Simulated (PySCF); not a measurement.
Atomic charges by several schemes

Species: C6H13OPSi.
Z-matrix (Å and degrees, GFN2-xTB geometry), rows numbered from 1:
```
C 
C   1  1.3264
C   2  1.5020  1  121.88
C   3  1.5260  2  111.60  1   114.74
Si  2  1.8957  1  120.83  3   177.43
P   5  2.2566  2  114.50  1  -104.19
C   5  1.9153  2  116.35  1   115.23
C   7  1.5253  5   83.66  2  -109.14
O   8  1.4269  7  101.19  5    -1.90
H   1  1.0801  2  122.11  3     1.25
H   1  1.0767  2  121.53  3  -179.58
H   3  1.0924  2  109.57  1    -6.64
H   3  1.0926  2  109.13  1  -124.93
H   4  1.0874  3  110.34  2  -178.62
H   4  1.0894  3  110.76  2    61.10
H   4  1.0881  3  110.25  2   -58.78
H   6  1.3819  5   93.86  2    24.94
H   6  1.3837  5   94.32  2   117.91
H   7  1.0845  5  117.19  2   137.71
H   7  1.0841  5  117.77  2     4.21
H   8  1.0905  7  113.73  5   114.73
H   8  1.0905  7  114.24  5  -118.64
```

Density: PBE0/pcSseg-1 (PySCF); schemes: Mulliken, IAO, Hirshfeld and ESP-fitted. The structure is a single GFN2-xTB conformer in the gas phase; no vibrational or solvent corrections.

Question: Give the atomic charges in each scheme.

Answer: In e; atoms taken as equivalent share a row and are averaged (×n: the atom named and its like, n in all):

```
       atom                      environment  Mulliken     IAO  Hirshfeld  ESP-fitted
         C1             terminal =CH2 carbon    -0.077  -0.299     -0.093      -0.430
         C2  fully substituted alkene carbon    -0.571  -0.264     -0.084      -0.173
         C3                   allylic carbon    -0.169  -0.249     -0.069      +0.009
         C4                    methyl carbon    -0.308  -0.410     -0.116      -0.176
        Si5             oxygen-bound silicon    +0.950  +1.064     +0.393      +0.847
         P6      three-coordinate phosphorus    -0.252  -0.136     -0.026      -0.417
         C7      sp3 carbon bound to silicon    -0.562  -0.578     -0.177      -0.439
         C8       sp3 carbon bound to oxygen    +0.073  -0.044      0.000      +0.327
         O9               silyl ether oxygen    -0.606  -0.671     -0.262      -0.603
        H10                 vinylic hydrogen    +0.106  +0.143     +0.046      +0.191
        H11                 vinylic hydrogen    +0.119  +0.154     +0.046      +0.177
        H12               methylene hydrogen    +0.114  +0.135     +0.042      +0.053
        H13               methylene hydrogen    +0.129  +0.139     +0.040      +0.029
H14/H15/H16                  methyl hydrogen    +0.128  +0.139     +0.038      +0.054
    H17/H18                     P–H hydrogen    +0.072  +0.009     -0.006      +0.119
        H19               methylene hydrogen    +0.145  +0.153     +0.037      +0.093
        H20               methylene hydrogen    +0.142  +0.151     +0.038      +0.090
        H21               methylene hydrogen    +0.118  +0.138     +0.041      +0.006
        H22               methylene hydrogen    +0.120  +0.138     +0.041      +0.015
```

Mean size of the charges over all atoms: IAO 0.241 e, Mulliken 0.231 e, ESP-fitted 0.204 e, Hirshfeld 0.076 e. Each set sums to the total charge, 0, to within 0.001 e. The Hirshfeld scheme weights the molecular density at each point by an atom's share of the summed free-atom densities. The ESP scheme is a least-squares fit of atom-centred charges to the potential on four shells outside the van der Waals surface, with the total charge fixed.

Some averages cover members that differ in this geometry: H17/H18, ESP-fitted +0.095 to +0.144; H14/H15/H16, ESP-fitted +0.027 to +0.075 e.

Lowest charge. All schemes agree: Mulliken O9 (-0.606); IAO O9 (-0.671); Hirshfeld O9 (-0.262); ESP-fitted O9 (-0.603).

Highest charge. All schemes agree: Mulliken Si5 (+0.950); IAO Si5 (+1.064); Hirshfeld Si5 (+0.393); ESP-fitted Si5 (+0.847).

Question: How many electrons does the Mulliken scheme count on C1?

Answer: Z − q = 6 − (-0.077) = 6.077.

Question: Sum the charges by element, for elements with more than one atom.

Answer: 
```csv
element,atoms,Mulliken,IAO,Hirshfeld,ESP-fitted
C,6,-1.614,-1.845,-0.540,-0.881
H,13,+1.520,+1.587,+0.433,+1.055
```

Question: How closely do the schemes follow one another over all atoms?

Answer: Correlation coefficient and root-mean-square difference: IAO with Hirshfeld 0.99, 0.224 e; Mulliken with IAO 0.96, 0.100 e; Mulliken with Hirshfeld 0.95, 0.214 e; Hirshfeld with ESP-fitted 0.89, 0.198 e; IAO with ESP-fitted 0.89, 0.157 e; Mulliken with ESP-fitted 0.88, 0.155 e.

The PBE0/pcSseg-1 NMR shielding run behind this (22 atoms in its input) needed 71 s on one thread of Intel Xeon Platinum 8259CL, with a peak memory of 1.1 GiB. The host was shared with other jobs.
